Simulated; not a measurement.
Reactions of `C[CH](C)[InH2]`.

Isolated molecules relaxed with PBE0-D4/def2-TZVP; ΔE leaves out vibrations. CCSD(T)/CBS is the MP2 limit (def2-TZVPP, def2-QZVPP) plus CCSD(T) − MP2 in def2-TZVPP, frozen cores. This one scheme is used for every species. Elements past krypton have def2 core potentials. For Ga, In, Nb, Ta outer-core shells are correlated without core-valence functions, which leaves a few kJ/mol of doubt a bond. Scalar relativity is left out up to krypton. One conformer a species, not always the lowest. Close contacts that the SMILES don't draw, and that count in the energies: In···N 2.39 Å in `N[SiH2][NH][InH2]`.

Order these by ΔE at CCSD(T)/CBS, lowest first. (Estimate.)
A. `C[CH](C)[InH2]` + `C[CH2][Ga]1[O][SiH2]1` → `C[CH2][InH][CH](C)C` + `[O]1[SiH2][GaH]1`
B. `C[CH](C)[InH2]` + `N[SiH2]N[CH2][AlH2]` → `N[SiH2][NH][InH2]` + `CC(C)[CH2][AlH2]`
C. `C[CH](C)[InH2]` + CH₃NH₂ → `C[NH][InH2]` + `CCC`
D. `C[CH](C)[InH2]` + `[CH3][AlH2]` → `[AlH2][CH2][InH2]` + `CCC`
E. `C[CH](C)[InH2]` + `O[SiH3]` → `[SiH3][O][InH2]` + `CCC`
F. `C[CH](C)[InH2]` + `[NH]=[Nb]([OH])([OH])[F]` → `C[O][Nb](=[NH])([OH])[F]` + `C[CH2][InH2]`
G. `C[CH](C)[InH2]` + `CO[Si]O` → `CO[Si]OC` + `C[CH2][InH2]`
H. `C[CH](C)[InH2]` + `[NH]=[Ta]([F])([F])[F]` → `C[N]=[Ta]([F])([F])[F]` + `C[CH2][InH2]`

B (-155.2 kJ/mol), E (-103.3 kJ/mol), C (-61.8 kJ/mol), D (-44.1 kJ/mol), H (+9.3 kJ/mol), A (+23.6 kJ/mol), F (+41.0 kJ/mol), G (+64.9 kJ/mol).

Largest T1 diagnostic: 0.021, for `[NH]=[Nb]([OH])([OH])[F]`.

Wall-clock times of runs on species here (6 to 19 atoms): PBE0-D4/def2-TZVPP single point (21 runs), 1 to 12 s each on 2 to 4 threads, plus one NVIDIA H100 GPU for one of the runs; PBE0-D4/def2-TZVP vibrational analysis (17 runs), 22 s to 10 min each on 2 to 4 threads. They ran on various AMD EPYC, Arm Neoverse and Intel Xeon processors (where recorded). Some hosts and some GPUs were shared with other jobs. The program was a development build.
